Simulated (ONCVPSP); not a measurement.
What one change does to a pseudopotential (Po, ONCV)

ONCVPSP 4.0.1 input, shortened (lines: element, Z, core and valence counts, functional; n l f; lmax; l rc ep ncon nbas qcut; lloc lpopt rc5 dvloc0; l nproj debl; icmod fcfact rcfact), PBE, scalar-relativistic:

```
  Po 84.00   12    3        4      upf
    1    0    2.00
    2    0    2.00
    2    1    6.00
    3    0    2.00
    3    1    6.00
    3    2   10.00
    4    0    2.00
    4    1    6.00
    4    2   10.00
    4    3   14.00
    5    0    2.00
    5    1    6.00
    5    2   10.00
    6    0    2.00
    6    1    1.00
    2
    0    1.85    0.00    4    7    3.30
    1    1.70    0.00    3    7    4.90
    2    1.75    0.00    4    9    9.80
    1    5    1.70    0.00
    0    1    2.60
    1    0    2.30
    2    2    3.60
    0    0.00    0.00
```

All-electron outer shells of the reference configuration (PBE, scalar-relativistic, ld1.x):

```csv
shell,level (eV),outermost node (bohr),outermost maximum (bohr)
5s,-201.04,0.43,0.76
5p,-135.28,0.47,0.83
5d,-62.09,0.50,0.99
6s,-43.63,0.95,1.74
6p,-29.98,1.10,2.10
```

Change: p: nproj 1; local potential polynomial inside 1.15 bohr (lpopt 5, dvloc0 4 Ha).

Cutoffs: the cutoffs (Ha) at which the residual kinetic energy of the hardest occupied pseudo-wave falls to 1 and 0.1 mHa per electron; they do not see the model core or the augmentation charge, which bear on the density cutoff. Errors are all-electron minus pseudo energies relative to the spin-unpolarised reference configuration.

Question: What does the change do?

Answer: The potential gets neither clearly harder nor softer (30 Ha and 79 Ha → 30 Ha and 79 Ha); a bound ghost appears in p, s, which as a rule spoils a file; of the 4 tests that both files solve, the error grows in 0 and shrinks in 2 by more than 15 % and 0.3 meV (median size 63.4 → 53.5 meV). In the separable form a ghost depends on how the local part lies against the semilocal potential of the channel, so the choice of the local part can create or remove one.

```csv
quantity,base,changed
"cutoff, loose",30 Ha,30 Ha
"cutoff, tight",79 Ha,79 Ha
bound ghosts,none,"s, p"
GHOST(+) flags under 300 eV,none,none
"error for 5d10 6s2 6p4, meV [ΔE -51.71 eV]",+85,+67
"error for 5d10 6s2 6p3, meV [ΔE -42.50 eV]",+56,+48
"error for 5d10 6s2 6p2, meV [ΔE -25.51 eV]",+24,+23
"error for 5d10 6s2 6p3.5, meV [ΔE -48.03 eV]",+71,+59
s: phases at 1.88 bohr within 0.05 rad from the reference energy up to (Ha; the scan ends near 5),-0.0,0.4
p: phases at 1.72 bohr within 0.05 rad from the reference energy up to (Ha; the scan ends near 5),-0.5,0.4
d: phases at 1.77 bohr within 0.05 rad from the reference energy up to (Ha; the scan ends near 5),to the end of the scan,to the end of the scan
```

 A true bound ghost makes a file unfit for plane-wave use even where its test errors are small: the radial tests pick states by their node count and pass the ghost by.

The phases are scanned on a grid, which can step over a narrow ghost, so a range of agreement may be shorter than given.

Time and hardware: of two timed runs behind this, the shorter took 3.4 s of wall time and the longer 3.6 s, on one thread (processor not recorded).
